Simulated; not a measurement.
Correlation energies from several functionals, in hartree. Species: Li [He] 2s1; Hs+ [Rn] 5f14 6d5 7s2; He [He]; Al+ [Ne] 3s2. Calculated with a radial shooting solver on a logarithmic mesh with Libxc functionals: non-relativistic Kohn-Sham, r2SCAN, spin-polarised, spherical densities, point nucleus; meta-GGA in the generalised Kohn-Sham scheme. Every spin shell is full or empty, so the densities are truly spherical. Functionals are evaluated on that one density, not self-consistently.

functional         Li      Hs+         He       Al+
PW92         -0.15084  -11.619   -0.11213  -0.93086
VWN5         -0.15152  -11.664   -0.11253  -0.93526
Chachiyo     -0.14769  -11.500   -0.10909  -0.91355
PBE         -0.051271  -7.0242  -0.041449  -0.42370
LYP         -0.053612  -5.9384  -0.043754  -0.48111
P86         -0.052489  -7.8586  -0.043333  -0.48134
PW91        -0.057393  -7.5097  -0.045349  -0.46683
AM05         -0.13178  -11.021  -0.097577  -0.83787
SCAN        -0.045841  -7.0885  -0.037809  -0.42551
r2SCAN      -0.045885  -7.0890  -0.037809  -0.42889
B95         -0.054137  -8.7946  -0.041849  -0.49552
Tao-Mo      -0.034685  -6.9000  -0.028791  -0.38359

Run times: 4 timed runs behind this needed 0.07 to 0.35 s of wall time each, on one thread (processor not recorded).
